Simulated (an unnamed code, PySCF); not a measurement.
Stretching the Al1–H2 bond in AlFH2 (SMILES [F][AlH2]) (multiplicity 1 held, fragments rigid). Energies count from the point at 1.570 Å.
Geometry at that point (charge 0, multiplicity 1):
| atom | x (Å) | y (Å) | z (Å) |
|---|---|---|---|
| Al | -0.2467 | -0.4788 | 0.1584 |
| H | 0.4707 | -1.3122 | 1.2788 |
| H | -1.5894 | -0.8593 | -0.5605 |
| F | 0.4806 | 0.9329 | -0.3086 |

```csv
level,energy at R = 5.024 Å (kcal/mol),cost
R-HF/6-31G*,167.51,-
U-HF/cc-pV(T+d)Z,68.39,-
R-PBE/cc-pV(T+d)Z,108.97,×1
U-PBE/cc-pV(T+d)Z,82.15,-
R-r2SCAN/cc-pV(T+d)Z,118.49,×2
U-B3LYP/6-31G*,86.96,-
R-B3LYP/cc-pV(T+d)Z,120.70,×1
U-B3LYP/cc-pV(T+d)Z,86.76,-
R-wB97X-V/cc-pV(T+d)Z,148.17,×2
U-wB97X-V/cc-pV(T+d)Z,88.99,-
R-MP2/6-31G*,111.93,-
R-MP2/cc-pV(T+d)Z,119.76,-
R-SCS-MP2/cc-pV(T+d)Z,112.69,-
U-SCS-MP2/cc-pV(T+d)Z,87.93,-
R-CCSD/cc-pV(T+d)Z,94.55,-
U-CCSD/cc-pV(T+d)Z,87.91,-
R-CCSD(T)/cc-pV(T+d)Z,81.25,×5
"SC-NEVPT2 on CASSCF(2,2)/cc-pV(T+d)Z",83.63,-
"FIC-NEVPT4(SD) on CASSCF(2,2)/cc-pV(T+d)Z",87.29,-
"FIC-MRCISD+Q on CASSCF(2,2)/cc-pV(T+d)Z",88.06,-
```

The rows run from 68.39 (U-HF/cc-pV(T+d)Z) to 167.51 kcal/mol (R-HF/6-31G*). In cc-pV(T+d)Z the value moves R-MP2 119.76, R-CCSD 94.55, R-CCSD(T) 81.25, a shift of -38.51 from R-MP2 to R-CCSD(T). This far out restricted coupled cluster fails: R-CCSD ends too high and R-CCSD(T) too low (FIC-MRCISD+Q gives 88.06, U-CCSD 87.91), so neither value is the bond's true energy. The 3 U-functionals in cc-pV(T+d)Z without D3 or D4 span 6.84, from U-PBE to U-wB97X-V.

R- and RO- levels are restricted; in cc, def2 and unpolarised 6-31G sets they are followed outwards from rest. Unrestricted levels (U-) break spin symmetry where that is lower. Active spaces are followed from a long bond inwards. Levels need not reach the same state.

Correlated levels freeze the cores. Rows in 6-31G* carry no dispersion term and start afresh at each structure (6-31G* with six Cartesian d functions). MP2/6-31G* freezes PySCF's default core.

Doubts at one or more of the structures used: a restricted determinant that unrestricted orbitals would lower (R-HF/6-31G*, R-PBE/cc-pV(T+d)Z, R-r2SCAN/cc-pV(T+d)Z, R-B3LYP/cc-pV(T+d)Z, R-wB97X-V/cc-pV(T+d)Z, R-MP2/6-31G*, R-MP2/cc-pV(T+d)Z, R-SCS-MP2/cc-pV(T+d)Z, R-CCSD/cc-pV(T+d)Z, R-CCSD(T)/cc-pV(T+d)Z); a spin-contaminated determinant (U-HF/cc-pV(T+d)Z, U-PBE/cc-pV(T+d)Z, U-B3LYP/6-31G*, U-B3LYP/cc-pV(T+d)Z, U-wB97X-V/cc-pV(T+d)Z, U-SCS-MP2/cc-pV(T+d)Z, U-CCSD/cc-pV(T+d)Z); other coupled-cluster roots lie near (R-CCSD/cc-pV(T+d)Z, R-CCSD(T)/cc-pV(T+d)Z); T1 above 0.05 (R-CCSD/cc-pV(T+d)Z, R-CCSD(T)/cc-pV(T+d)Z).

The values were computed with the unnamed code (Gaussian orbitals); PySCF for 6-31G* rows. Values without a source in brackets are computed.

Costs are rough ratios of core time to R-PBE/cc-pV(T+d)Z (about 2.1 s over the structures, on one shared machine); a dash marks a level with no comparable run of its own.

The unnamed code is a first-principles code.
